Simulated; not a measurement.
BCl2Ph (C₆H₅BCl₂). Charge 0, multiplicity 1. Geometry PBE-D4/def2-SVP.

```xyz
14

B     0.5813   -2.1544    0.8517
Cl    2.2689   -2.6403    1.0597
Cl   -0.6571   -3.3338    1.3022
C     0.2036   -0.7546    0.2981
C     1.2043    0.1837   -0.0610
C     0.8655    1.4469   -0.5602
C    -0.4859    1.8009   -0.7118
C    -1.4954    0.8880   -0.3628
C    -1.1529   -0.3743    0.1361
H     2.2630   -0.0934    0.0577
H     1.6567    2.1616   -0.8336
H    -0.7539    2.7942   -1.1042
H    -2.5541    1.1648   -0.4814
H    -1.9439   -1.0894    0.4094
```

Q: Estimate the orbital energies around the gap (eV) with PBE-D4/def2-TZVPD, PBE0-D4/def2-SVP, BHLYP-D4/def2-TZVP, ωB97M-V/def2-TZVP, ωB97M-V/def2-TZVPD.

A: 
```json
{"orbital": "HOMO−9", "PBE-D4/def2-TZVPD": "-10.13", "PBE0-D4/def2-SVP": "-11.56", "BHLYP-D4/def2-TZVP": "-12.95", "ωB97M-V/def2-TZVP": "-13.87", "ωB97M-V/def2-TZVPD": "-13.90"}
{"orbital": "HOMO−8", "PBE-D4/def2-TZVPD": "-9.68", "PBE0-D4/def2-SVP": "-11.05", "BHLYP-D4/def2-TZVP": "-12.33", "ωB97M-V/def2-TZVP": "-13.69", "ωB97M-V/def2-TZVPD": "-13.71"}
{"orbital": "HOMO−7", "PBE-D4/def2-TZVPD": "-8.99", "PBE0-D4/def2-SVP": "-10.30", "BHLYP-D4/def2-TZVP": "-11.64", "ωB97M-V/def2-TZVP": "-12.80", "ωB97M-V/def2-TZVPD": "-12.83"}
{"orbital": "HOMO−6", "PBE-D4/def2-TZVPD": "-8.69", "PBE0-D4/def2-SVP": "-10.15", "BHLYP-D4/def2-TZVP": "-11.57", "ωB97M-V/def2-TZVP": "-12.52", "ωB97M-V/def2-TZVPD": "-12.54"}
{"orbital": "HOMO−5", "PBE-D4/def2-TZVPD": "-8.51", "PBE0-D4/def2-SVP": "-9.95", "BHLYP-D4/def2-TZVP": "-11.43", "ωB97M-V/def2-TZVP": "-12.26", "ωB97M-V/def2-TZVPD": "-12.28"}
{"orbital": "HOMO−4", "PBE-D4/def2-TZVPD": "-8.02", "PBE0-D4/def2-SVP": "-9.24", "BHLYP-D4/def2-TZVP": "-10.59", "ωB97M-V/def2-TZVP": "-11.63", "ωB97M-V/def2-TZVPD": "-11.67"}
{"orbital": "HOMO−3", "PBE-D4/def2-TZVPD": "-7.76", "PBE0-D4/def2-SVP": "-9.08", "BHLYP-D4/def2-TZVP": "-10.48", "ωB97M-V/def2-TZVP": "-11.43", "ωB97M-V/def2-TZVPD": "-11.46"}
{"orbital": "HOMO−2", "PBE-D4/def2-TZVPD": "-7.50", "PBE0-D4/def2-SVP": "-8.77", "BHLYP-D4/def2-TZVP": "-10.15", "ωB97M-V/def2-TZVP": "-11.17", "ωB97M-V/def2-TZVPD": "-11.20"}
{"orbital": "HOMO−1", "PBE-D4/def2-TZVPD": "-6.83", "PBE0-D4/def2-SVP": "-7.73", "BHLYP-D4/def2-TZVP": "-8.53", "ωB97M-V/def2-TZVP": "-9.79", "ωB97M-V/def2-TZVPD": "-9.81"}
{"orbital": "HOMO", "PBE-D4/def2-TZVPD": "-6.72", "PBE0-D4/def2-SVP": "-7.63", "BHLYP-D4/def2-TZVP": "-8.43", "ωB97M-V/def2-TZVP": "-9.74", "ωB97M-V/def2-TZVPD": "-9.76"}
{"orbital": "LUMO", "PBE-D4/def2-TZVPD": "-3.02", "PBE0-D4/def2-SVP": "-2.02", "BHLYP-D4/def2-TZVP": "-1.16", "ωB97M-V/def2-TZVP": "-0.21", "ωB97M-V/def2-TZVPD": "-0.29"}
{"orbital": "LUMO+1", "PBE-D4/def2-TZVPD": "-1.64", "PBE0-D4/def2-SVP": "-0.49", "BHLYP-D4/def2-TZVP": "0.41", "ωB97M-V/def2-TZVP": "1.39", "ωB97M-V/def2-TZVPD": "0.62"}
{"orbital": "LUMO+2", "PBE-D4/def2-TZVPD": "-0.63", "PBE0-D4/def2-SVP": "0.76", "BHLYP-D4/def2-TZVP": "1.69", "ωB97M-V/def2-TZVP": "2.59", "ωB97M-V/def2-TZVPD": "1.11"}
{"orbital": "LUMO+3", "PBE-D4/def2-TZVPD": "-0.51", "PBE0-D4/def2-SVP": "1.79", "BHLYP-D4/def2-TZVP": "1.85", "ωB97M-V/def2-TZVP": "2.64", "ωB97M-V/def2-TZVPD": "1.15"}
{"orbital": "LUMO+4", "PBE-D4/def2-TZVPD": "0.00", "PBE0-D4/def2-SVP": "2.69", "BHLYP-D4/def2-TZVP": "2.23", "ωB97M-V/def2-TZVP": "3.02", "ωB97M-V/def2-TZVPD": "1.28"}
{"orbital": "LUMO+5", "PBE-D4/def2-TZVPD": "0.20", "PBE0-D4/def2-SVP": "2.80", "BHLYP-D4/def2-TZVP": "2.77", "ωB97M-V/def2-TZVP": "3.58", "ωB97M-V/def2-TZVPD": "1.57"}
```

Wall time of the runs with 14 atoms in the input: PBE0-D4/def2-SVP single point, 4.7 s on 2 threads; BHLYP-D4/def2-TZVP single point, 6 s on one NVIDIA H100 GPU, with 2 threads; PBE-D4/def2-TZVPD single point, 7 s on one NVIDIA H100 GPU, with 2 threads; wB97M-V/def2-TZVP single point, 9 s on one NVIDIA H100 GPU, with 2 threads; wB97M-V/def2-TZVPD single point, 15 s on one NVIDIA H100 GPU, with 2 threads. They ran on 2 threads of AMD EPYC 7R13, plus one NVIDIA H100 GPU for 4 of the runs. Launch command of the longest: `dft run in.yaml --threads 2 --pin off --events-out ev --progress --plain --max-ram 32768MiB --backend cuda --devices 0, --max-vram 18GiB`. The times give a sense of scale, and aren't a controlled comparison. The hosts and some GPUs were shared, so the times are rough. The program was a development build.
